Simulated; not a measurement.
Species: At+. Configuration: [Hg] 6p4.

Calculated with a radial shooting solver on a logarithmic mesh with Libxc functionals: scalar-relativistic Kohn-Sham, LDA (Slater exchange, Perdew-Wang correlation), spin-unpolarised, spherical densities, finite nucleus; Fermi nuclear charge, rms radius 5.5391 fm; hard spherical wall at 10 bohr.

Energy parts (Ry):
part                        energy
total                  -45695.2145
kinetic                 52151.5858
electron-nucleus      -114427.8183
Hartree                 17378.7497
exchange-correlation     -797.7317

Orbitals (lengths in bohr, moments of r in powers of bohr; <r^-3> diverges for s and p1/2; r(max) is where P^2 peaks):
orbital  occ.  eigenvalue (Ry)   <1/r>   <r^-3>    r(max)      <r>
1s          2        -7040.632   107.1        -  0.009311  0.01530
2s          2        -1277.183   25.19        -   0.05437  0.06435
2p          6        -1087.301   21.85    34150   0.04556  0.05884
3s          2        -312.1082   9.329        -    0.1534   0.1661
3p          6        -258.2116   8.369     8029    0.1542   0.1686
3d         10        -205.5274   7.832    952.2    0.1257   0.1529
4s          2        -73.95338   4.039        -    0.3436   0.3636
4p          6        -56.28906   3.611     2019    0.3637   0.3887
4d         10        -36.57371   3.255    213.8    0.3685   0.4066
4f         14        -14.98876   2.883    45.02    0.3270   0.4178
5s          2        -14.37486   1.746        -    0.7354   0.7881
5p          6         -9.25670   1.502    412.9    0.8189   0.8945
5d         10         -3.58129   1.172    31.14    0.9652    1.121
5f          0          0.02681  0.2234  0.08699     5.399    5.289
6s          2         -2.06947  0.6738        -     1.700    1.917
6p          4         -1.08008  0.5142    46.15     2.116    2.470
6d          0         -0.27134  0.2882    1.408     3.619    4.245
7s          0         -0.39729  0.2643        -     4.368    4.716

The highest occupied level is 6p at -14.695 eV. Summed over all electrons, <r^2> = 63.83 bohr^2, which gives a Langevin (diamagnetic) susceptibility term of -50.6 x 10^-6 cm^3/mol. The density falls to 0.001 e/bohr^3 at r = 4.32 bohr.

Cost: the run behind this needed 0.17 s of wall time on one thread (processor not recorded).
